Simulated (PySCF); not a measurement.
Ionising TeAt

PBE0; Te def2-SVP with ECP28, At def2-SVP with ECP60; scalar-relativistic core potentials (PySCF 2.14). Neutral (UKS): doublet (π ↑), Re = 2.762 Å, ωe = 189 cm⁻¹, De = 1.95 eV, HOMO -6.03 eV, LUMO -4.23 eV.

TeAt⁺ (UKS): triplet (π ↑↑), Re = 2.670 Å, ωe = 217 cm⁻¹. The energies at the minima are -530.52899 hartree for TeAt and -530.23256 for TeAt⁺.

(1) Work out the adiabatic ionisation energy, without and with harmonic zero-point energies (1 hartree = 27.2114 eV, 1 eV = 8065.5 cm⁻¹), and the change of the bond length.

Spin–orbit coupling is left out, which matters for elements this heavy, above all for dissociation energies. States were picked by a PBE0 search and need not be the measured ground states.

## Answers

(1) At PBE0: 0.29643 hartree = 8.066 eV between the minima; the zero-point term (217.0 − 189.0)/2 cm⁻¹ = +0.002 eV makes it 8.068 eV. Re changes by -9.2 pm against the neutral. The electron leaves a π orbital, and the shorter bond of the ion fits an antibonding orbital, or a change in how ionic the bond is.
